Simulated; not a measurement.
Task: Np65+, 28 electrons, occupied as [Ar] 3d10 (the NIST ground configuration). Method: scalar-relativistic Kohn-Sham, exchange-only LDA, spin-polarised, spherical densities, point nucleus; computed with a radial shooting solver on a logarithmic mesh with Libxc functionals. Some entries of the table are withheld. Estimate them.

orbital,occ.,eigenvalue (hartree),<r^2> (bohr^2),<1/r> (bohr^-1)
1s,2,(1),0.0002534,125.5
2s,2,-973.6312,(2),29.62
2p,6,-831.9281,0.003381,24.55
3s,2,-351.3300,0.02325,11.14
3p,6,-311.5589,(3),9.727
3d,10,(4),0.02017,9.015

Result: 
(1) 1s eigenvalue (hartree): -4533.427
(2) 2s <r^2> (bohr^2): 0.003765
(3) 3p <r^2> (bohr^2): 0.02466
(4) 3d eigenvalue (hartree): -279.5718

Cost: the run behind this took 0.15 s (wall time) on one thread (processor not recorded).
